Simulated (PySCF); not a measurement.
The multiplicity was assumed; other spin states weren't computed. The geometry has D4d symmetry (within 0.05 Å) and had no frequency check at the DFT level, so a distortion to lower symmetry isn't ruled out.

B3LYP has the VWN-RPA correlation part, as in Gaussian. Delta-SCF ions had no search for a lower state. Excitations are Tamm–Dancoff values on a coarser integration grid. The basis has no diffuse functions, so Rydberg states are missing or too high.

Z-matrix (Å, degrees):
```
Ni
C 1 1.9923
H 2 1.0964 1 125.22
C 2 1.4661 3 134.87 1 93.86
H 4 1.0964 2 134.87 3 0.00
C 2 1.4661 3 134.87 4 172.28
H 6 1.0964 2 134.87 3 0.00
C 6 1.4661 7 134.87 2 172.29
H 8 1.0964 6 134.87 7 0.00
C 1 1.9923 2 122.53 3 25.87
H 10 1.0964 1 125.22 2 25.87
C 10 1.4661 11 134.87 1 -93.86
H 12 1.0964 10 134.87 11 0.00
C 12 1.4661 13 134.87 10 172.28
H 14 1.0964 12 134.87 13 0.00
C 14 1.4661 15 134.87 12 172.28
H 16 1.0964 14 134.87 15 0.00
```
Charge 0, spin multiplicity 1.

**Question.** What vertical ionisation energy (Delta-SCF), LUMO, charge on the central atom (meta-Löwdin), S1 excitation (TDA) and HOMO does B3LYP-D3(BJ)/def2-TZVP // PBE-D3(BJ)/def2-SVP (PySCF) give?

**Answer.** 
| Item | Result |
|---|---|
| vertical ionisation energy (Delta-SCF) | 7.27 eV |
| LUMO | -1.15 eV |
| charge on the central atom (meta-Löwdin) | 0.88 e |
| S1 excitation (TDA) | 3.02 eV |
| HOMO | -5.44 eV |
